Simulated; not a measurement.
A geometry relaxed with PBE0-D3(BJ)/def2-TZVP, charge 1, multiplicity 3:

```xyz
5

N      0.8139    -0.1460    -0.4290
C     -0.4032     0.1102    -0.0125
O     -0.9905     1.1942    -0.0939
H      1.6055    -0.4185     0.1664
H     -1.0256    -0.7399     0.3689
```

Q: Write the SMILES and the bond lengths and angles.

A: `[NH+]C=O`
Bond lengths (Å): N1–C2 1.312, N1–H4 1.027, C2–O3 1.236, C2–H5 1.120. Bond angles (°): C2–N1–H4 125.6, N1–C2–O3 126.3, N1–C2–H5 118.4, O3–C2–H5 115.1.
